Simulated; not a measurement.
Reactions of C2H6BBr (`BCCBr`).

Calculated with an electronic-structure code (gas phase, PBE0-D4/def2-TZVP geometries, no zero-point term in ΔE). CBS: MP2 limit from def2 TZ/QZ plus the TZ coupled-cluster correction, frozen cores. This one scheme is used for every species. DFT in def2-TZVPP. Triplets are unrestricted, without spin–orbit coupling. For Br, Ge outer-core shells are correlated without core-valence functions, which leaves a few kJ/mol of doubt a bond. Scalar relativity is left out up to krypton. Each species was taken in one conformer, which may not be the lowest. Close contacts that the SMILES don't draw, and that count in the energies: Br···B 2.47 Å in `CBCBr`; Br···B 2.32 Å in `BCBr`.

| reaction | ωB97X-V (kJ/mol) | CCSD(T)/CBS(def2) (kJ/mol) |
| --- | --- | --- |
| `BCCBr` → `CBCBr` | -55 | -60 |
| `BCCBr` + `CCN[SiH2]Cl` → `BN(CC)[SiH2]Cl` + `CCBr` | -134 | -137 |
| `BCCBr` → `BCBr` + `[CH2]` (triplet) | 438 | 423 |
| `BCCBr` + `[NH2][GeH3]` → `BC[NH][GeH3]` + `CBr` | 52 | 57 |
| `BCCBr` + `[SiH3][SiH2]N[SiH2]Cl` → `BN([SiH2][SiH3])[SiH2]Cl` + `CCBr` | -120 | -123 |
| `BCCBr` + H₂ → `CCBr` + BH₃ | -15 | -13 |
| `BCCBr` + `C[Si](O)(O)O` → `BO[Si](C)(O)O` + `CCBr` | -136 | -135 |
| `BCCBr` + `[CH3][AlH][CH3]` → `B[CH2][Al]([CH3])[CH3]` + `CBr` | -78 | -82 |
| `BCCBr` + NH₃ → `BCCN` + HBr | 25 | 32 |
| `BCCBr` + `FC[SiH3]` → `FC[SiH2]CBr` + `BC` | -37 | -37 |

Largest T1 diagnostic: 0.012, for `BN([SiH2][SiH3])[SiH2]Cl`.

Wall times of runs on species here (2 to 15 atoms): PBE0-D4/def2-TZVPP single point (24 runs), 0.05 to 8 s each on 2 to 4 threads, plus one NVIDIA H100 GPU for 3 of the runs; PBE0-D4/def2-TZVP vibrational analysis (17 runs), 0.15 s to 6.3 min each on 2 to 4 threads. They ran on various AMD EPYC, Arm Neoverse and Intel Xeon processors (where recorded). Some hosts and some GPUs were shared, and the program was a development build.
